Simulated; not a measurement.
Reaction: CHBrF2 (SMILES C(F)(F)Br) → CBrF2 (SMILES F[C](F)Br, doublet) + H (doublet) (the C-H bond breaks)
Each species at its own B3LYP-D3(BJ)/def2-TZVP minimum.

Property: bond dissociation energy (electronic), in kcal/mol. Radicals and triplets start from unrestricted determinants; spin-orbit coupling is neglected. Correlated methods leave the cores frozen (noble-gas shells, and filled d and f shells in the p block). No relativity. CBS(X,Y): correlation extrapolated as X^-3, Hartree-Fock from the larger set. A bracket is a step between two methods taken in the basis named. Double hybrids freeze cores in their MP2 part. For partners of very few electrons the exact lower level stands in for a higher one. Spin-orbit terms, left out, reach several kcal/mol where free Br or I atoms form; here Br stays bonded, and they are small.

CCSD(T)/CBS(cc-pVTZ,cc-pVQZ) + [CCSDT(Q) - CCSD(T)]/cc-pVDZ gives 108.1 kcal/mol.

Problem. What does PBE/def2-TZVPD give here, and how do the other levels compare?

Solution. PBE gives 100.9 kcal/mol, 7.2 kcal/mol below it. Differences of the others: r2SCAN/def2-TZVPD -7.0; PBE0/def2-TZVPD -5.9; wB97M-V/def2-TZVPD -1.2; B2PLYP/def2-TZVPD -4.0; CCSD(T)/CBS(cc-pVTZ,cc-pVQZ) 0.1 kcal/mol.
